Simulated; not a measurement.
Reactions of `CCN1BC1`.

Isolated molecules relaxed with PBE0-D4/def2-TZVP; ΔE leaves out vibrations. CBS: MP2 limit from def2 TZ/QZ plus the TZ coupled-cluster correction, frozen cores. This one scheme is used for every species. Triplets are unrestricted, without spin–orbit coupling. Each species was taken in one conformer, which may not be the lowest.

```csv
reaction,HF/CBS(def2) (eV),CCSD/CBS(def2) (eV)
`CCN1BC1` + `C[Si](O)(F)F` → `CCO[Si](C)(F)F` + `B1CN1`,0.30,0.39
`CCN1BC1` + `CO[SiH2]S[SiH2]O` → `CO[SiH2]S[SiH2]OC` + `CN1BC1`,0.64,0.81
`CCN1BC1` + H₂ → `CN1BC1` + CH₄,-0.80,-0.65
`CCN1BC1` → `CN1BC1` + `[CH2]` (triplet),3.08,4.49
`CCN1BC1` → `BNCC=C`,-1.14,-0.94
```

Q: Give the CCSD(T)/CBS values in the same order. (Best estimate.)

A: The calculation gave: 0.40, 0.83, -0.61, 4.60, -0.94 eV.

Largest T1 diagnostic: 0.013, for `B1CN1`.

Wall-clock times of runs on species here: PBE0-D4/def2-TZVP vibrational analysis (7 runs), 0.15 s to 2.8 min each. They ran on 2 to 4 threads of various AMD EPYC, Arm Neoverse and Intel Xeon processors (where recorded). Some shared hosts; development build.
